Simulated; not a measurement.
Reaction (silylene formation by 1,1-elimination): `N#C[SiH2][SiH2]Cl` → `N#C[SiH3]` + `[SiH]Cl`

Computed with an electronic-structure code on PBE0-D4/def2-TZVP structures; ΔE is electronic, products minus reactants. CCSD(T)/CBS is the MP2 limit (def2-TZVPP, def2-QZVPP) plus CCSD(T) − MP2 in def2-TZVPP, frozen cores. This one scheme is used for every species. Functionals use def2-TZVPP. B3LYP here is the variant with VWN-RPA as its local correlation; programs differ in this. HSE06 is defined as in plane-wave codes. One conformer a species, not always the lowest.

`N#C[SiH2][SiH2]Cl`:

```xyz
9

N     2.869   -1.157   -0.471
C     1.855   -0.958    0.039
Si    0.205   -0.582    0.786
Si   -0.894    0.869   -0.687
Cl   -2.732    1.291    0.139
H    -0.513   -1.868    0.939
H     0.450    0.046    2.105
H    -0.139    2.134   -0.844
H    -1.100    0.225   -2.006
```

`N#C[SiH3]`:

```xyz
6

N     1.427   -1.671    1.000
C     0.746   -0.873    0.524
Si   -0.346    0.405   -0.243
H    -1.682   -0.202   -0.424
H     0.255    0.784   -1.540
H    -0.400    1.558    0.683
```

`[SiH]Cl`:

Cartesian coordinates in Å:
```
Si -0.387 0.236 0.690
Cl 1.510 -0.063 -0.103
H -1.122 -0.174 -0.587
```

(1) Is it downhill or uphill in electronic energy at CCSD(T)/CBS, and by how much? (An estimate is asked.)

(2) What do these levels give: B3LYP-D4, r2SCAN0-D4, ωB97X-V, PBE-QIDH, r2SCAN, r2SCANh, HSE06, RPA@PBE/def2-TZVPP, HF/def2-SVP, HF/def2-TZVPP, HF/CBS(def2), MP2/CBS(def2)? (An estimate is asked.)

Largest T1 diagnostic among the species: 0.013.

## Answers

(1) Computed: Uphill: ΔE = +192.6 kJ/mol.

(2) The program gave: B3LYP-D4 186.1, r2SCAN0-D4 214.7, ωB97X-V 203.9, PBE-QIDH 210.1, r2SCAN 209.1, r2SCANh 210.1, HSE06 201.3, RPA@PBE/def2-TZVPP 167.8, HF/def2-SVP 169.4, HF/def2-TZVPP 172.3, HF/CBS(def2) 172.2, MP2/CBS(def2) 206.2 kJ/mol.

At CCSD(T), def2-SVP lies −18.1 kJ/mol from the extrapolated value and def2-TZVPP −6.5 kJ/mol. From PBE to PBE0 (25 % exact exchange), in def2-TZVPP and without D4, ΔE moves by +10.9 kJ/mol.

Wall-clock times of runs on species here (3 to 9 atoms): CCSD(T)/def2-SVP single point (3 runs), 0.4 to 3 s each; B3LYP-D4/def2-TZVPP single point (3 runs), 0.95 to 4.6 s each; wB97X-V/def2-TZVPP single point (3 runs), 2.1 to 7.5 s each; CCSD(T)/def2-TZVPP single point (3 runs), 2.2 s to 1.7 min each; PBE0-D4/def2-TZVP vibrational analysis (3 runs), 11 s to 1.8 min each; CCSD(T)/def2-QZVPP single point (2 runs), 16 to 58 s each. They ran on 2 to 4 threads of Arm Neoverse V2 (where recorded). Some hosts were shared with other jobs. The program was a development build.
